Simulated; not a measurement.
Ideal-gas functions of C2H4BClO, SMILES `C=C(O)BCl` at 500 K and 1 bar, from a frequency run at PBE0-D4/def2-TZVP.

Molar mass 90.32 g/mol, point group Cs (symmetry number 1), electronic degeneracy 1, moments of inertia 51.753, 222.427, 274.179 u Å². Harmonic wavenumbers (cm⁻¹, unscaled): 90, 175, 360, 428, 487, 520, 737, 788, 826, 898, 909, 997, 1125, 1212, 1412, 1446, 1664, 2667, 3147, 3264, 3826.

Use S(trans) = R[1.5 ln M + 2.5 ln T − 1.1517]; rotational temperatures θ = 24.2544 K / I; S(rot) = R[ln(√π/σ · √(T³/θAθBθC)) + 1.5]; for each mode x = 1.438777 ν̃/T, S = R[x/(eˣ − 1) − ln(1 − e⁻ˣ)] and H = RT x/(eˣ − 1); 1 cm⁻¹ = 0.0119627 kJ/mol; R = 8.31446 J/(mol·K).

Question: By hand: the entropy, in J/(mol·K).

Answer: Translation 175.8. Rotation: θ = 0.4687, 0.109, 0.0885 K, giving 117.2. Vibration, mode by mode: 19.57, 14.11, 8.38, 7.09, 6.16, 5.70, 3.47, 3.09, 2.83, 2.41, 2.35, 1.92, 1.43, 1.17, 0.74, 0.68, 0.40, 0.03, 0.01, 0.01, 0.00, in all 81.5. Electronic 0.0. Sum 374.5 J/(mol·K).

Question: By hand: H − E and G − E in kJ/mol, counted from the electronic energy.

Answer: Zero-point energy ½ × 26978 × 0.0119627 = 161.4; thermal vibration 22.5; translation, rotation and pV give 4 RT = 16.6. H − E = 200.5 kJ/mol, and G − E = 200.5 − 500 × 374.5/1000 = 13.2 kJ/mol.

Vibration gives 22 % of the entropy, 19.6 J/(mol·K) of it from the mode under 150 cm⁻¹: soft modes count most, and the harmonic formula is weakest for them. The sum counts one conformer and one mirror image; others add a mixing term.

Wall-clock times of runs on this molecule (9 atoms): PBE0-D4/def2-TZVP relaxation, 17 s; PBE0-D4/def2-TZVP vibrational analysis, 97 s. They ran on 2 threads of Intel Xeon 6975P-C. The hosts were shared, and the program was a development build.
